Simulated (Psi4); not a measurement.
C$_{2}$H$_{5}$Se, charge -1, singlet, at a GFN2-xTB geometry (a state made from the parent by changing its charge) (a gas-phase anion, which may not be bound at this level), atoms displaced at random by about 0.05 Å a coordinate. Base run: B3LYP/STO-3G (Psi4).

Input for Psi4:
```
memory 2 GB

molecule mol {
-1 1
C    -2.030489   -0.464116    0.160670
C    -0.597960   -0.949793    0.194349
Se    0.726339    0.443646   -0.182806
H    -2.330970   -0.082533   -0.789908
H    -2.751476   -1.224648    0.309628
H    -2.103585    0.346214    0.871196
H    -0.527122   -1.751466   -0.551399
H    -0.525710   -1.416217    1.181385
}

set {
  basis sto-3g
  reference rks
}

optimize('b3lyp')
print_variables()
```

Variants of this job, named by their change:

| change | ΔE vs base (kJ/mol) | optimiser steps | core-seconds (rough) |
|---|---|---|---|
| base | 0.00 | 5 | 40 |
| step_type = nr | 0.00 | 5 | 30 |
| step_type = sd | 0.03 | 16 | 100 |
| hess_update = bofill | 0.00 | 10 | 50 |
| opt_coordinates = both | 0.01 | 11 | 50 |
| intrafrag_hess = simple | 0.02 | 8 | 50 |
| g_convergence = gau_loose | 0.01 | 4 | 30 |

A gas-phase anion may not be bound at this level; its values then depend on the basis.
